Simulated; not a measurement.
Reactions of `N[C]([AlH2])=CC=O`.

Program: an electronic-structure code. Geometries: PBE0-D4/def2-TZVP. ΔE: electronic, gas phase. CCSD(T)/CBS adds triple-zeta CCSD(T) − MP2 to the extrapolated MP2 energy (def2 sets, frozen cores). This one scheme is used for every species. Double bonds are as drawn, so ΔE can hold a change between cis and trans. Functionals use def2-TZVPP. For Se outer-core shells are correlated without core-valence functions, which leaves a few kJ/mol of doubt a bond. Scalar relativity is left out up to krypton. Each species was taken in one conformer, which may not be the lowest.

```json
{"reaction": "`N/[C]([AlH2])=C\\C=O` + `CCCF` → `CC[CH](F)[AlH2]` + `N/C=C/C=O`", "MP2/CBS(def2) (kcal/mol)": "6.0", "ωB97M-V (kcal/mol)": "4.8", "HF/CBS(def2) (kcal/mol)": "5.4", "CCSD(T)/CBS(def2) (kcal/mol)": "5.8"}
{"reaction": "`N/[C]([AlH2])=C\\C=O` + `[OH][AlH2]` → `[AlH2][O][AlH2]` + `N/C=C/C=O`", "MP2/CBS(def2) (kcal/mol)": "-42.0", "ωB97M-V (kcal/mol)": "-41.5", "HF/CBS(def2) (kcal/mol)": "-47.8", "CCSD(T)/CBS(def2) (kcal/mol)": "-41.3"}
{"reaction": "`N/[C]([AlH2])=C\\C=O` + tert-butanol → `CC(C)(C)[O][AlH2]` + `N/C=C/C=O`", "MP2/CBS(def2) (kcal/mol)": "-36.2", "ωB97M-V (kcal/mol)": "-35.7", "HF/CBS(def2) (kcal/mol)": "-39.2", "CCSD(T)/CBS(def2) (kcal/mol)": "-35.2"}
{"reaction": "`N/[C]([AlH2])=C\\C=O` + `C/N=C/[SeH]` → `C/N=C\\[Se][AlH2]` + `N/C=C/C=O`", "MP2/CBS(def2) (kcal/mol)": "-33.5", "ωB97M-V (kcal/mol)": "-31.0", "HF/CBS(def2) (kcal/mol)": "-31.6", "CCSD(T)/CBS(def2) (kcal/mol)": "-32.2"}
{"reaction": "`N/[C]([AlH2])=C\\C=O` + `N=C(N)O` → `N/C(O)=[N]\\[AlH2]` + `N/C=C/C=O`", "MP2/CBS(def2) (kcal/mol)": "-30.1", "ωB97M-V (kcal/mol)": "-29.5", "HF/CBS(def2) (kcal/mol)": "-32.8", "CCSD(T)/CBS(def2) (kcal/mol)": "-28.6"}
{"reaction": "`N/[C]([AlH2])=C\\C=O` + `F/C=C/F` → `O=C/C(F)=C/F` + `C=[C](N)[AlH2]`", "MP2/CBS(def2) (kcal/mol)": "2.7", "ωB97M-V (kcal/mol)": "2.0", "HF/CBS(def2) (kcal/mol)": "2.0", "CCSD(T)/CBS(def2) (kcal/mol)": "2.2"}
{"reaction": "`N/[C]([AlH2])=C\\C=O` + `OP[SiH3]` → `O[P]([AlH2])[SiH3]` + `N/C=C/C=O`", "MP2/CBS(def2) (kcal/mol)": "-13.1", "ωB97M-V (kcal/mol)": "-12.6", "HF/CBS(def2) (kcal/mol)": "-12.6", "CCSD(T)/CBS(def2) (kcal/mol)": "-13.0"}
```

Largest T1 diagnostic: 0.016, for `N/C=C/C=O`.

Wall-clock times of runs on species here (5 to 17 atoms): PBE0-D4/def2-TZVPP single point (17 runs), 0.65 to 11 s each on 2 to 4 threads, plus one NVIDIA H100 GPU for one of the runs; wB97M-V/def2-TZVPP single point (17 runs), 1.8 to 22 s each on 2 to 4 threads, plus one NVIDIA H100 GPU for one of the runs; PBE0-D4/def2-TZVP relaxation (17 runs), 2.9 s to 2.8 min each on 2 to 4 threads, plus one NVIDIA H100 GPU for one of the runs; CCSD(T)/def2-TZVPP single point (17 runs), 2.9 s to 17 min each on 2 to 4 threads, plus one NVIDIA H100 GPU for one of the runs. They ran on various Arm Neoverse and Intel Xeon processors (where recorded). Some hosts and some GPUs were shared, so the times are rough. The program was a development build.
